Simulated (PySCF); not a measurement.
Ground-state electric properties of a mixed set of molecules.

All values: PBE0/def2-SVPD (PySCF) at GFN2-xTB geometries, gas phase, one conformer each. Core orbitals are frozen in the response; Δα² is half the sum of the squared differences of the principal polarisabilities.

**Question.** Rank by HOMO–LUMO gap, lowest first.
A. `CCc1cnn(C)n1`
B. `O=S1(=O)CCCO1`
C. `C1N[SiH](NC1)C`
D. `FC1=COC=C(C(F)(F)F)O1`
E. `[SiH3]P([SiH3])P(F)F`
F. `N1[Si@H](N(C=O)[SiH2]1)N`

**Answer.** D (5.44 eV), E (5.81 eV), F (6.82 eV), C (7.08 eV), A (7.27 eV), B (8.96 eV).

**Question.** Rank by mean static polarisability, highest first.
A. `CCc1cnn(C)n1`
B. `N1[SiH2]N([Si@@H]1N)C=O`
C. `FP(F)P([SiH3])[SiH3]`
D. `FC1=COC=C(C(F)(F)F)O1`
E. `C[SiH]1NCCN1`
F. `O1CCCS1(=O)=O`

**Answer.** C (16.16 Å³), B (12.45 Å³), A (11.79 Å³), E (11.11 Å³), D (9.64 Å³), F (9.10 Å³).

**Question.** Rank by dipole moment, lowest first.
A. `[CH3:1][SiH:2]1[NH:3][CH2:4][CH2:5][NH:6]1` with C1–Si2–N3–C4 143°, Si2–N3–C4–C5 -36°, N3–C4–C5–N6 37°, C4–C5–N6–Si2 -24°
B. `[CH3:1][O:2][C@@:3]([CH3:4])([F:5])[C:6]#[N:7]` with C1–O2–C3–C4 179°
C. `[NH2:1][Si@@H:2]1[NH:3][SiH2:4][N:5]1[CH:6]=[O:7]` with H–N1–Si2–N3 -92° and 134°, Si4–N5–C6–O7 -173°
D. `[F:1][P:2]([F:3])[P:4]([SiH3:5])[SiH3:6]` with F1–P2–P4–Si5 -176°
E. `[O:1]=[S:2]1(=[O:3])[CH2:4][CH2:5][CH2:6][O:7]1` with O1–S2–C4–C5 118°, S2–C4–C5–C6 21°, C4–C5–C6–O7 -45°, C5–C6–O7–S2 49°
F. `[CH3:1][CH2:2][c:3]1[cH:4][n:5][n:6]([CH3:7])[n:8]1` with C1–C2–C3–C4 -78°

**Answer.** F (0.33 D), A (0.57 D), B (2.47 D), D (2.84 D), C (3.74 D), E (5.77 D).

All values together:

```
               SMILES    formula  μ (D)  HOMO (eV)  LUMO (eV)  α (Å³)  Δα (Å³)  electrons  α per electron (Å³)
N[Si@@H]1N[SiH2]N1C=O  CH7N3OSi2   3.74      -7.45      -0.63   12.45     3.35         70                0.178
         C[SiH]1NCCN1  C3H10N2Si   0.57      -6.40       0.69   11.11     2.71         56                0.198
 FP(F)P([SiH3])[SiH3]  F2H6P2Si2   2.84      -7.28      -1.47   16.16     4.00         82                0.197
     CO[C@@](C)(F)C#N    C4H6FNO   2.47      -9.15      -0.11    8.45     1.99         54                0.157
FC1=COC=C(C(F)(F)F)O1   C5H2F4O2   2.50      -6.61      -1.16    9.64     4.15         84                0.115
         CCc1cnn(C)n1     C5H9N3   0.33      -7.25       0.02   11.79     5.59         60                0.196
        O=S1(=O)CCCO1    C3H6O3S   5.77      -8.77       0.18    9.10     1.77         64                0.142
```

Conformers: `[NH2:1][Si@@H:2]1[NH:3][SiH2:4][N:5]1[CH:6]=[O:7]` with H–N1–Si2–N3 -92° and 134°, Si4–N5–C6–O7 -173°; `[CH3:1][SiH:2]1[NH:3][CH2:4][CH2:5][NH:6]1` with C1–Si2–N3–C4 143°, Si2–N3–C4–C5 -36°, N3–C4–C5–N6 37°, C4–C5–N6–Si2 -24°; `[F:1][P:2]([F:3])[P:4]([SiH3:5])[SiH3:6]` with F1–P2–P4–Si5 -176°; `[CH3:1][O:2][C@@:3]([CH3:4])([F:5])[C:6]#[N:7]` with C1–O2–C3–C4 179°; `[CH3:1][CH2:2][c:3]1[cH:4][n:5][n:6]([CH3:7])[n:8]1` with C1–C2–C3–C4 -78°; `[O:1]=[S:2]1(=[O:3])[CH2:4][CH2:5][CH2:6][O:7]1` with O1–S2–C4–C5 118°, S2–C4–C5–C6 21°, C4–C5–C6–O7 -45°, C5–C6–O7–S2 49°.

**Question.** How closely does the mean polarisability follow the number of electrons in this set?

**Answer.** The correlation coefficient is 0.48; α per electron runs from 0.115 to 0.198 Å³.

Cost: 7 timed runs behind this (TDDFT PBE0/def2-SVPD; inputs of 12 to 17 atoms) took 18 s to 2.4 min of wall time each (median 37 s), on one thread of various Arm Neoverse and Intel Xeon processors (where recorded). Some hosts were shared, so the times are rough.
